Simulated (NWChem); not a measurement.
BAsH$_{6}$; SMILES of its parts B.[AsH3]

```xyz
8

B      0.0000     0.0000    -1.7093
H      0.0000     1.1892    -1.9771
H      1.0298    -0.5946    -1.9771
H     -1.0298    -0.5946    -1.9771
As     0.0000     0.0000     0.3415
H      1.1482     0.6580     1.0690
H     -0.0043    -1.3234     1.0690
H     -1.1440     0.6654     1.0690
```
Atoms are numbered in this order, from 1.

Program: NWChem. Pople sets run with spherical d functions. Coordinates come from a PBE0/def2-SVP optimisation. Total energies compare along this basis series because the functional is fixed.

```csv
level,basis functions,energy (Ha),highest occupied level (eV),orbital gap (eV),dipole (D)
TPSS/STO-3G,29,-2238.6937,(withheld),(withheld),(withheld)
TPSS/3-21G,43,-2253.2991,-7.38,7.36,4.07
TPSS/6-31G*,58,-2263.9707,-7.35,7.33,3.85
TPSS/6-311G**,98,-2264.2382,-7.51,7.05,3.82
```

Problem. Complete the blanks.

Solution. 
- TPSS/STO-3G, highest occupied level (eV): -5.18
- TPSS/STO-3G, orbital gap (eV): 9.42
- TPSS/STO-3G, dipole (D): 5.35
